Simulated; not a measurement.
All-electron atom: Ds in [Rn] 5f14 6d9 7s1 (a chosen configuration; the ground configuration is not known). All-electron calculation, scalar-relativistic Kohn-Sham, PBE, spin-polarised, spherical densities, point nucleus; open shells are filled with parallel spins first (spin-orbit coupling, left out, can overturn this in heavy ions). Program: a radial shooting solver on a logarithmic mesh with Libxc functionals.

Radial electron density D(r) = 4 pi r^2 rho(r):

r (bohr)   D(r) (e/bohr)  spin D(r)
0.0004582          28.49    0.00102
0.000626           39.72    0.00141
0.0008552          54.59    0.00189
0.001168           73.56    0.00247
0.001596           96.51    0.00308
0.002198           122.8    0.00364
0.003003           147.6    0.00387
0.004102           166.3    0.00352
0.005604           172.6    0.00238
0.007656           163.9   0.000687
0.01046            148.2  -0.000441
0.01429            146.5   0.000881
0.01952            176.4    0.00547
0.02667            219.7     0.0107
0.03673            223.3     0.0147
0.05018            186.8     0.0260
0.06855            194.7     0.0434
0.09365            227.9     0.0224
0.1279             179.6   -0.00263
0.1748             158.2     0.0623
0.2388             171.5     0.0435
0.3262             97.04     0.0347
0.4457             70.26      0.128
0.6137             64.03     0.0782
0.8384             36.12      0.135
1.145              20.32      0.413
1.565              10.80      0.890
2.138              4.909      0.966
2.921              1.812      0.529
3.99              0.4440      0.143
5.451            0.06139     0.0178
7.447           0.003889   0.000705

D(r) has 5 maxima, at r = 0.00543, 0.0318, 0.0929, 0.219, 0.507 bohr, and minima at 0.0126, 0.0566, 0.159, 0.421 bohr, inside which lie 1.78, 10.49, 30.27, 62.92 electrons.

The calculation behind this took 0.54 s on one thread (processor not recorded).
